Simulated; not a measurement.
The numbers below are computed, except where a source is named.
No8+, configuration [Rn] 5f8.

Level of theory: Dirac Kohn-Sham, LB94 model potential, spin-unpolarised, spherical densities, finite nucleus; open shells fill j = l - 1/2 first; Fermi nuclear charge, rms radius 5.9 fm (estimated from 0.836 A^(1/3) + 0.57 fm) (a radial shooting solver on a logarithmic mesh with Libxc functionals).

Energy parts (eV):
part                   energy
kinetic            1309744.10
electron-nucleus  -2648898.43
Hartree             355068.79
(The LB94 potential has no energy functional, so no total or exchange-correlation energy is given.)

Orbitals (lengths in bohr, moments of r in powers of bohr):
[
 {"orbital": "1s1/2", "occ.": "2", "eigenvalue (eV)": "-150055.3", "<r^2>": "0.0001924", "<1/r>": "149.6", "<r^4>": "1.102e-07"},
 {"orbital": "2s1/2", "occ.": "2", "eigenvalue (eV)": "-29333.14", "<r^2>": "0.002780", "<1/r>": "38.85", "<r^4>": "0.00001408"},
 {"orbital": "2p1/2", "occ.": "2", "eigenvalue (eV)": "-28466.11", "<r^2>": "0.001857", "<1/r>": "39.04", "<r^4>": "7.707e-06"},
 {"orbital": "2p3/2", "occ.": "4", "eigenvalue (eV)": "-21934.39", "<r^2>": "0.003009", "<1/r>": "25.76", "<r^4>": "0.00001786"},
 {"orbital": "3s1/2", "occ.": "2", "eigenvalue (eV)": "-7754.739", "<r^2>": "0.01810", "<1/r>": "13.92", "<r^4>": "0.0005006"},
 {"orbital": "3p1/2", "occ.": "2", "eigenvalue (eV)": "-7340.687", "<r^2>": "0.01602", "<1/r>": "13.88", "<r^4>": "0.0004135"},
 {"orbital": "3p3/2", "occ.": "4", "eigenvalue (eV)": "-5797.056", "<r^2>": "0.02201", "<1/r>": "10.36", "<r^4>": "0.0007584"},
 {"orbital": "3d3/2", "occ.": "4", "eigenvalue (eV)": "-5138.336", "<r^2>": "0.01629", "<1/r>": "10.26", "<r^4>": "0.0004670"},
 {"orbital": "3d5/2", "occ.": "6", "eigenvalue (eV)": "-4846.448", "<r^2>": "0.01785", "<1/r>": "9.637", "<r^4>": "0.0005507"},
 {"orbital": "4s1/2", "occ.": "2", "eigenvalue (eV)": "-2196.537", "<r^2>": "0.08246", "<1/r>": "5.958", "<r^4>": "0.009717"},
 {"orbital": "4p1/2", "occ.": "2", "eigenvalue (eV)": "-2001.125", "<r^2>": "0.08093", "<1/r>": "5.869", "<r^4>": "0.009580"},
 {"orbital": "4p3/2", "occ.": "4", "eigenvalue (eV)": "-1580.072", "<r^2>": "0.1061", "<1/r>": "4.659", "<r^4>": "0.01629"},
 {"orbital": "4d3/2", "occ.": "4", "eigenvalue (eV)": "-1269.173", "<r^2>": "0.1028", "<1/r>": "4.494", "<r^4>": "0.01608"},
 {"orbital": "4d5/2", "occ.": "6", "eigenvalue (eV)": "-1195.203", "<r^2>": "0.1103", "<1/r>": "4.273", "<r^4>": "0.01845"},
 {"orbital": "4f5/2", "occ.": "6", "eigenvalue (eV)": "-786.4765", "<r^2>": "0.09833", "<1/r>": "4.049", "<r^4>": "0.01660"},
 {"orbital": "4f7/2", "occ.": "8", "eigenvalue (eV)": "-765.5606", "<r^2>": "0.1018", "<1/r>": "3.966", "<r^4>": "0.01770"},
 {"orbital": "5s1/2", "occ.": "2", "eigenvalue (eV)": "-619.8970", "<r^2>": "0.3296", "<1/r>": "2.746", "<r^4>": "0.1514"},
 {"orbital": "5p1/2", "occ.": "2", "eigenvalue (eV)": "-537.4685", "<r^2>": "0.3481", "<1/r>": "2.642", "<r^4>": "0.1714"},
 {"orbital": "5p3/2", "occ.": "4", "eigenvalue (eV)": "-423.5057", "<r^2>": "0.4561", "<1/r>": "2.165", "<r^4>": "0.2938"},
 {"orbital": "5d3/2", "occ.": "4", "eigenvalue (eV)": "-301.5276", "<r^2>": "0.5354", "<1/r>": "1.961", "<r^4>": "0.4218"},
 {"orbital": "5d5/2", "occ.": "6", "eigenvalue (eV)": "-284.4798", "<r^2>": "0.5758", "<1/r>": "1.872", "<r^4>": "0.4877"},
 {"orbital": "5f5/2", "occ.": "6", "eigenvalue (eV)": "-145.5553", "<r^2>": "0.8877", "<1/r>": "1.484", "<r^4>": "1.306"},
 {"orbital": "5f7/2", "occ.": "2", "eigenvalue (eV)": "-142.4169", "<r^2>": "0.9220", "<1/r>": "1.452", "<r^4>": "1.409"},
 {"orbital": "6s1/2", "occ.": "2", "eigenvalue (eV)": "-194.5464", "<r^2>": "1.386", "<1/r>": "1.231", "<r^4>": "2.657"},
 {"orbital": "6p1/2", "occ.": "2", "eigenvalue (eV)": "-166.2157", "<r^2>": "1.593", "<1/r>": "1.137", "<r^4>": "3.549"},
 {"orbital": "6p3/2", "occ.": "4", "eigenvalue (eV)": "-141.5245", "<r^2>": "2.092", "<1/r>": "0.9546", "<r^4>": "6.058"}
]

The highest occupied level is 6p3/2 at -141.52 eV. For comparison, the ionisation energy in NIST's Atomic Spectra Database is 140 eV (theoretical). In exact Kohn-Sham theory the highest level is minus the ionisation energy, but local and semilocal functionals leave it too shallow, through self-interaction and a potential that decays too fast; potentials with the right tail come closer.

Beside tabulated values, note that spin-unpolarised runs miss the spin-polarisation part of the exchange energy of open shells.

Time and hardware: the calculation behind this took 0.2 s of wall time on one thread (processor not recorded).
